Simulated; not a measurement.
The numbers below are computed, except where a source is named.
All-electron atom: neutral radon in [Hg] 6p5 5f1 (not the ground configuration). Code: a radial shooting solver on a logarithmic mesh with Libxc functionals. Model: Dirac Kohn-Sham, PBE, spin-unpolarised, spherical densities, point nucleus; open shells fill j = l - 1/2 first.

X-ray form factor f0, the Fourier transform of the density (f0(0) = 86):

| sin(theta)/lambda (1/angstrom) | f0 (electrons) |
|---|---|
| 0.05 | 83.798 |
| 0.1 | 80.788 |
| 0.15 | 76.693 |
| 0.2 | 72.356 |
| 0.25 | 68.209 |
| 0.3 | 64.383 |
| 0.4 | 57.605 |
| 0.5 | 51.733 |
| 0.6 | 46.642 |
| 0.8 | 38.527 |
| 1 | 32.376 |
| 1.25 | 26.327 |
| 1.5 | 21.704 |
| 2 | 16.163 |

Cost: the run behind this needed 0.27 s of wall time on one thread (processor not recorded).
